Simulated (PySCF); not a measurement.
# Substituent effects on heavy-element NMR

GIAO PBE0/pcSseg-1 with x2c-TZVPall-2c (s decontracted) on the heavy atoms, X2C, PBE0-D3(BJ)/def2-SVP geometries, gas phase, PySCF. M is the heaviest atom of each compound, L the lightest kind of atom bonded to it; the spin change is spin–orbit less spin-free X2C; one conformer each, equivalent atoms averaged; a dash stands where the basis or a missing run makes a value unusable.

Known, with spin–orbit coupling:
```
  compound   M  σ(M), ppm  δ(M), ppm (reference)  L  σ(L), ppm  spin change at L, ppm  size of Vzz(M), au
Nb(NMe)Me3  Nb       -903           764 (NbCl6-)  C      139.5                   -9.4                0.41
```

Q: Fill in the table for: Nb(NMe)F3; Nb(NMe)(OH)3.

A: 
```csv
compound,M,"σ(M), ppm","δ(M), ppm (reference)",L,"σ(L), ppm","spin change at L, ppm","size of Vzz(M), au"
Nb(NMe)F3,Nb,1141,-1280 (NbCl6-),N,-163.1,-9.3,0.30
Nb(NMe)(OH)3,Nb,1017,-1155 (NbCl6-),N,-124.2,-9.5,0.58
```

Time and hardware: 6 timed runs behind this (inputs of 9 to 18 atoms) needed 42 s to 3.6 min of wall time each (median 1.9 min), on one thread of Arm Neoverse V1 or Intel Xeon 6975P-C. The hosts were shared with other jobs, which can slow a run.
